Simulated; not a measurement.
Species: Hf. Configuration: [Xe] 4f14 5d2 6s2. Method: scalar-relativistic Kohn-Sham, r2SCAN, spin-polarised, spherical densities, finite nucleus; open shells are filled with parallel spins first (spin-orbit coupling, left out, can overturn this in heavy ions); meta-GGA in the generalised Kohn-Sham scheme; Fermi nuclear charge, rms radius 5.347 fm; computed with a radial shooting solver on a logarithmic mesh with Libxc functionals.

Local quantities along the radius. ELF = 1/(1 + alpha^2) is the electron localisation function; alpha = (tau - tau_W)/tau_unif compares the Pauli kinetic energy density with that of the uniform gas (summed over spins); s = |grad rho|/(2 (3 pi^2)^(1/3) rho^(4/3)) is the reduced gradient; r v_xc is r times the local exchange-correlation potential of spin up (hartree bohr, multiplicative part alone). tau is taken from the large components.

r (bohr),ELF,alpha,s,r v_xc
0.001509,0.999,0.02568,0.7238,-0.1725
0.001757,0.999,0.02701,0.6839,-0.1892
0.002045,0.999,0.02872,0.6510,-0.2083
0.0024,0.999,0.03107,0.6233,-0.2309
0.002794,0.999,0.03396,0.6031,-0.2549
0.003253,0.999,0.03773,0.5886,-0.2815
0.003817,0.998,0.04299,0.5791,-0.3123
0.004444,0.998,0.04970,0.5755,-0.3441
0.005215,0.996,0.05939,0.5774,-0.3801
0.006071,0.995,0.07227,0.5847,-0.4165
0.007068,0.992,0.09059,0.5975,-0.4549
0.008294,0.986,0.1191,0.6170,-0.4974
0.009656,0.975,0.1601,0.6408,-0.5398
0.01124,0.952,0.2234,0.6688,-0.5841
0.01319,0.902,0.3291,0.6991,-0.6287
0.01536,0.808,0.4876,0.7215,-0.6521
0.01788,0.657,0.7233,0.7243,-0.6258
0.02098,0.477,1.046,0.6852,-0.5735
0.02442,0.361,1.330,0.5937,-0.5949
0.02843,0.331,1.423,0.4645,-0.6907
0.03337,0.392,1.244,0.3421,-0.7126
0.03884,0.520,0.9606,0.2845,-0.8473
0.04522,0.653,0.7293,0.2888,-0.9635
0.05307,0.733,0.6034,0.3383,-1.042
0.06178,0.735,0.6007,0.4053,-1.082
0.07192,0.652,0.7299,0.4676,-1.091
0.0844,0.484,1.033,0.4845,-1.031
0.09825,0.356,1.344,0.4072,-1.020
0.1153,0.370,1.304,0.2691,-1.044
0.1342,0.518,0.9644,0.2102,-1.300
0.1563,0.673,0.6970,0.2544,-1.459
0.1834,0.729,0.6103,0.3657,-1.494
0.2135,0.644,0.7439,0.4884,-1.424
0.2485,0.408,1.206,0.5426,-1.203
0.2916,0.254,1.713,0.3774,-1.125
0.3395,0.366,1.315,0.1748,-1.358
0.3953,0.600,0.8169,0.1741,-1.625
0.4638,0.710,0.6391,0.2846,-1.755
0.54,0.685,0.6774,0.4115,-1.685
0.6286,0.566,0.8754,0.5262,-1.554
0.7377,0.405,1.211,0.5854,-1.363
0.8588,0.344,1.382,0.5520,-1.309
0.9998,0.408,1.203,0.5119,-1.337
1.173,0.527,0.9468,0.5578,-1.339
1.366,0.568,0.8713,0.6822,-1.297
1.59,0.497,1.007,0.8492,-1.185
1.866,0.333,1.416,1.004,-1.026
2.172,0.214,1.917,1.024,-0.9178
2.549,0.212,1.927,0.9123,-0.9567
2.968,0.335,1.408,0.8758,-0.9306
3.455,0.493,1.014,1.008,-0.8760
4.054,0.564,0.8789,1.319,-0.7860
4.72,0.529,0.9443,1.811,-0.6301
5.495,0.392,1.246,2.614,-0.6655
6.448,0.187,2.087,4.087,-0.06226
7.507,0.053,4.229,6.633,-0.3049
8.739,0.009,10.57,11.53,-0.1998
10.26,0.001,35.06,22.37,-0.1061
11.94,0.000,136.8,45.70,-0.05019

On this mesh the ELF has minima near r = 0.028, 0.098, 0.29, 0.86, 2.5 bohr, which separate the shells, and maxima near 0.062 (0.73), 0.18 (0.73), 0.46 (0.71), 1.4 (0.57), 4.1 (0.56).

Cost: the run behind this needed 0.27 s (wall time) on one thread of Arm Neoverse V2. The host was shared, so the time is rough.
